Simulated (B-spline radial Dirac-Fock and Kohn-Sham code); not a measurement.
# How the binding energies of Hs¹⁷⁺ add up

System: Hs¹⁷⁺ in the configuration [Rn] 5f5 (tabulated as the ground configuration, which this calculation does not bear out); nuclear rms radius 5.9666 fm (A = 269).

The computed values come from a radial atomic solver: ΔSCF Dirac-Fock with Breit, self-energy and vacuum polarisation, finite nucleus, configuration average. Electron correlation is not included. Energies are counted from the vacuum level.

All terms are in eV, carry their sign (relaxation lowers the binding energy) and add up to the binding energy; ⟨r⟩ is the mean radius of the orbital in the initial state.

| subshell | −ε (Koopmans) | relaxation | Gaunt | retardation | QED | binding energy | ⟨r⟩ (bohr) |
| --- | --- | --- | --- | --- | --- | --- | --- |
| K | 174868.9 | -116.02 | -950.81 | 92.34 | -460.67 | 173433.8 | 0.011 |
| L1 | 35442.9 | -65.32 | -128.33 | 10.83 | -85.45 | 35174.6 | 0.043 |
| L2 | 34399.2 | -72.93 | -212.03 | 16.35 | -15.17 | 34115.4 | 0.034 |
| L3 | 25562.9 | -62.14 | -119.51 | 31.40 | -12.58 | 25400.1 | 0.047 |
| M1 | 9789.5 | -34.59 | -27.63 | 2.56 | -19.53 | 9710.4 | 0.114 |
| M2 | 9301.0 | -36.77 | -44.32 | 2.62 | -3.99 | 9218.5 | 0.106 |
| M3 | 7166.0 | -31.05 | -24.37 | 6.74 | -3.65 | 7113.6 | 0.128 |
| M4 | 6418.6 | -35.43 | -18.98 | 1.98 | 1.18 | 6367.4 | 0.110 |
| M5 | 6039.6 | -33.73 | -13.50 | 2.15 | 0.34 | 5994.9 | 0.116 |
| N1 | 3066.8 | -14.31 | -7.12 | 0.67 | -5.47 | 3040.6 | 0.244 |
| N2 | 2832.5 | -14.73 | -11.42 | 0.62 | -0.96 | 2806.1 | 0.240 |
| N3 | 2225.5 | -11.94 | -5.64 | 1.76 | -0.93 | 2208.8 | 0.281 |
| N4 | 1862.2 | -12.58 | -3.65 | 0.32 | 0.39 | 1846.7 | 0.273 |
| N5 | 1759.8 | -11.85 | -2.25 | 0.38 | 0.17 | 1746.2 | 0.284 |
| N6 | 1283.0 | -13.35 | -0.47 | -0.12 | 0.43 | 1269.5 | 0.264 |
| N7 | 1253.7 | -12.96 | 0.18 | -0.10 | 0.33 | 1241.1 | 0.269 |
| O1 | 1060.4 | -4.42 | -1.91 | 0.17 | -1.56 | 1052.7 | 0.485 |
| O2 | 954.7 | -4.31 | -3.00 | 0.14 | -0.22 | 947.3 | 0.494 |
| O3 | 781.0 | -3.20 | -1.37 | 0.48 | -0.22 | 776.7 | 0.568 |
| O4 | 620.8 | -2.96 | -0.70 | 0.05 | 0.14 | 617.4 | 0.599 |
| O5 | 594.0 | -2.70 | -0.35 | 0.08 | 0.08 | 591.1 | 0.620 |
| O6,7 | 407.3 | -2.11 | 0.20 | -0.04 | 0.11 | 405.4 | 0.696 |
| P1 | 443.3 | -0.73 | -0.58 | 0.05 | -0.48 | 441.6 | 0.919 |
| P2 | 397.4 | -0.72 | -0.87 | 0.03 | -0.06 | 395.8 | 0.956 |
| P3 | 344.7 | -0.47 | -0.40 | 0.15 | -0.06 | 343.9 | 1.082 |

For the deepest level, K (1s), the Breit terms make up -0.495 % of the binding energy, QED -0.266 % and orbital relaxation -0.067 %.
